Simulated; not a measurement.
All-electron atom: Zn5+ in [Ar] 3d(3/2: 4, 5/2: 2) 4p(1/2: 1, 3/2: 0) (not the ground configuration). All-electron calculation, Dirac Kohn-Sham, PBE, spin-unpolarised, spherical densities, finite nucleus; Fermi nuclear charge, rms radius 3.9283 fm. Program: a radial shooting solver on a logarithmic mesh with Libxc functionals.

X-ray form factor f0, the Fourier transform of the density (f0(0) = 25):

| sin(theta)/lambda (1/angstrom) | f0 (electrons) |
|---|---|
| 0.05 | 24.779 |
| 0.1 | 24.151 |
| 0.15 | 23.203 |
| 0.2 | 22.042 |
| 0.25 | 20.765 |
| 0.3 | 19.442 |
| 0.4 | 16.824 |
| 0.5 | 14.402 |
| 0.6 | 12.299 |
| 0.8 | 9.237 |
| 1 | 7.478 |
| 1.25 | 6.284 |
| 1.5 | 5.488 |
| 2 | 4.095 |

The calculation behind this took 0.22 s on one thread (processor not recorded).
